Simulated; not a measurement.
[(1R,2S)-2-fluorocyclopropyl]methanol (C4H7FO), SMILES [C@H]1([C@@H](CO)C1)F.

The structure is a stationary point at PBE-D3(BJ)/def2-SVP. One conformer was computed; it need not be the lowest.

Two levels are set side by side: PBE/def2-SVPD and PBE0/def2-SVPD. Energy differences of separate SCF runs at the same geometry; the states with an electron removed or added have multiplicity 2 and 2. Differences are taken from unrounded values.

```json
[
 {"quantity": "vertical ionisation energy (eV)", "PBE0": "10.10"},
 {"quantity": "vertical singlet–triplet gap (eV)", "PBE0": "6.77"}
]
```

### Question
What does PBE give, and how far is it from PBE0? (Estimate from the structure and the level; the computed values follow.)

### Answer

| quantity | PBE | PBE minus PBE0 |
|---|---|---|
| vertical ionisation energy (eV) | 9.55 | -0.55 |
| vertical singlet–triplet gap (eV) | 6.29 | -0.48 |
